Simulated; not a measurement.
Input:
A basis named .json is the Basis Set Exchange file of that set.

Input:
```yaml
crystal:
  periodic: [false, false, false]
  atoms:
    - {symbol: Te, position_ang: [0.04858700, 0.04996890, 0.70656379]}
    - {symbol: Cl, position_ang: [1.04656474, 1.24588258, -1.01826279]}
    - {symbol: Cl, position_ang: [-1.19518381, -1.39872865, -1.14299117]}
basis:
  gaussian:
    orbitals: def2-TZVPPD.json
magnetization: {spin_polarized: true, initial_magnetization: 2}
correlation: {method: ccsd_t, electrons: outside_noble_gas}
```

### Question
What final total energy does it print?

### Answer
-1186.57692 Eh (CCSD(T)/def2-TZVPPD). The basis has 161 functions.
